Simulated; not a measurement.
Reaction (redistribution): `[NH2][AlH][SiH2]S` + `[CH3][GaH][GeH2][F]` → `[CH3][GaH][SiH2]S` + `[NH2][AlH][GeH2][F]`

Gas-phase electronic energies from the program, PBE0-D4/def2-TZVP geometries. CCSD(T)/CBS adds triple-zeta CCSD(T) − MP2 to the extrapolated MP2 energy (def2 sets, frozen cores). Functionals use def2-TZVPP. B3LYP here is the variant with VWN-RPA as its local correlation; programs differ in this. For Ga, Ge outer-core shells are correlated without core-valence functions, which leaves a few kJ/mol of doubt a bond. Scalar relativity is left out up to krypton. Each species was taken in one conformer, which may not be the lowest. Close contacts that the SMILES don't draw, and that count in the energies: S···Ga 2.84 Å in `[CH3][GaH][SiH2]S`.

```json
{"level": "ωB97X-V", "ΔE (kJ/mol)": "3.3"}
{"level": "ωB97M-V", "ΔE (kJ/mol)": "-2.6"}
{"level": "r2SCAN", "ΔE (kJ/mol)": "-5.1"}
{"level": "B3LYP", "ΔE (kJ/mol)": "6.2"}
{"level": "MP2/def2-TZVPP", "ΔE (kJ/mol)": "-2.7"}
{"level": "CCSD/def2-TZVPP", "ΔE (kJ/mol)": "3.8"}
{"level": "HF/def2-QZVPP", "ΔE (kJ/mol)": "21.7"}
{"level": "HF/CBS(def2)", "ΔE (kJ/mol)": "21.8"}
```

Question: What does CCSD(T)/CBS give? (Best estimate.)

Answer: The calculation gave: -1.4 kJ/mol. The listed levels differ from it by 4.7, -1.2, -3.7, 7.6, -1.3, 5.2, 23.1, 23.2 kJ/mol.

Largest T1 diagnostic among the species: 0.013.

From PBE to PBE0 (25 % exact exchange), in def2-TZVPP and without D4, ΔE moves by +3.4 kJ/mol. The D4 term adds −5.5 kJ/mol with B3LYP and −2.8 kJ/mol with PBE0; it sums over pairs of atoms, weighted by their polarisabilities, and B3LYP, whose exchange is more repulsive, gets the larger term.

CCSD(T)/CBS has its own doubt, a few kJ/mol and more with outer-core shells, so smaller differences from it don't rank the levels.

Wall-clock times of runs on species here (9 to 11 atoms): PBE0-D4/def2-TZVPP single point (4 runs), 1.8 to 3.9 s each; B97M-V/def2-TZVPP single point (2 runs), 4.2 to 8.5 s each; wB97M-V/def2-TZVPP single point (4 runs), 6 to 12 s each; MP2/def2-QZVPP single point (4 runs), 15 to 21 s each; PBE0-D4/def2-TZVP vibrational analysis (2 runs), 69 s to 2.7 min each; CCSD(T)/def2-TZVPP single point (4 runs), 54 s to 3.1 min each. They ran on 2 to 4 threads of Arm Neoverse V2 or Intel Xeon 6975P-C (where recorded). Some hosts were shared with other jobs. The program was a development build.
